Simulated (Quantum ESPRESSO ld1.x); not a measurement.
Question: The neptunium ion Np26+, 67 electrons, occupied as [Kr] 4d10 4f14 5s2 5p5. Method: Dirac Kohn-Sham, LDA (Slater exchange, Perdew-Zunger correlation), spin-unpolarised, spherical densities, point nucleus; open shells are shared between the two j in proportion to 2j + 1; computed with ld1.x of Quantum ESPRESSO 7.5. Some entries of the table are withheld. Estimate them.

| orbital | occ. | eigenvalue (hartree) | <1/r> (bohr^-1) |
|---|---|---|---|
| 1s1/2 | 2 | -4392.81 | 125.4 |
| 2s1/2 | 2 | -844.075 | 31.77 |
| 2p1/2 | 2 | -815.121 | (1) |
| 2p3/2 | 4 | -666.678 | (2) |
| 3s1/2 | 2 | -231.919 | 11.55 |
| 3p1/2 | 2 | -218.794 | 11.44 |
| 3p3/2 | 4 | -184.417 | 9.166 |
| 3d3/2 | 4 | -163.773 | 9.074 |
| 3d5/2 | 6 | -156.828 | 8.621 |
| 4s1/2 | 2 | -76.9328 | 4.977 |
| 4p1/2 | 2 | -70.9975 | (3) |
| 4p3/2 | 4 | -61.8481 | (4) |
| 4d3/2 | 4 | (5) | 3.916 |
| 4d5/2 | 6 | (6) | 3.758 |
| 4f5/2 | 6 | (7) | 3.516 |
| 4f7/2 | 8 | (8) | 3.457 |
| 5s1/2 | 2 | -33.8904 | 2.368 |
| 5p1/2 | 1.66667 | -31.4092 | 2.281 |
| 5p3/2 | 3.33333 | -28.7152 | 2.017 |

Answer: 
(1) 2p1/2 <1/r> (bohr^-1): 31.65
(2) 2p3/2 <1/r> (bohr^-1): 23.07
(3) 4p1/2 <1/r> (bohr^-1): 4.865
(4) 4p3/2 <1/r> (bohr^-1): 4.084
(5) 4d3/2 eigenvalue (hartree): -52.4284
(6) 4d5/2 eigenvalue (hartree): -50.7331
(7) 4f5/2 eigenvalue (hartree): -38.3427
(8) 4f7/2 eigenvalue (hartree): -37.8864

Timing: the calculation behind this took 0.83 s (wall time) on one thread (processor not recorded).
